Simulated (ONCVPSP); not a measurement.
## PBE ONCV dataset for phosphorus, scalar-relativistic all-electron reference.

```
Element                 : phosphorus (P)
Generator               : ONCVPSP 4.0.1
Type                    : optimised norm-conserving Vanderbilt (ONCV)
Functional              : PBE
Relativity              : scalar-relativistic
Frozen core             : [Ne]
Valence charge          : 5
Reference configuration : 3s2 3p3
Partial waves           : 3s: rc 1.15 bohr, ncon 3, nbas 7, qcut 6 1/bohr, 1 projector; 3p: rc 1.55 bohr, ncon 4, nbas 9, qcut 6 1/bohr, 3 projectors, debl 2.9 Ha; d scattering state at 0.16 Ha: rc 1.65 bohr, ncon 5, nbas 10, qcut 5.7 1/bohr, 2 projectors, debl 3.3 Ha
Local potential         : polynomial inside 0.90 bohr (lpopt 1, dvloc0 0 Ha)
Core correction         : Teter function fitted to the true core (icmod 2), fcfact 0.4
```

All-electron outer shells of the reference configuration (PBE, scalar-relativistic, ld1.x):

```
shell  level (eV)  outermost node (bohr)  outermost maximum (bohr)
   2s     -173.99                   0.14                      0.42
   2p     -124.49                      –                      0.36
   3s      -13.97                   0.65                      1.58
   3p       -5.51                   0.64                      1.83
```

Calculated quality:

| Quantity | Value |
| --- | --- |
| Cutoffs needed | 35 Ha and 111 Ha (the cutoffs (Ha) at which the residual kinetic energy of the hardest occupied pseudo-wave falls to 1 and 0.1 mHa per electron) |
| Ghost test | no bound ghost flagged; GHOST(+) flagged for s at 21.1 eV |
| Largest excitation error | +154 meV (all-electron minus pseudo) for 3s2 3p0, out of 4 test configurations |
| rms error of d²Exc/dni dnj | 1.57 mHa without and 0.85 mHa with the model core |

Generation and tests took about 9.2 s on one core of a shared server CPU.
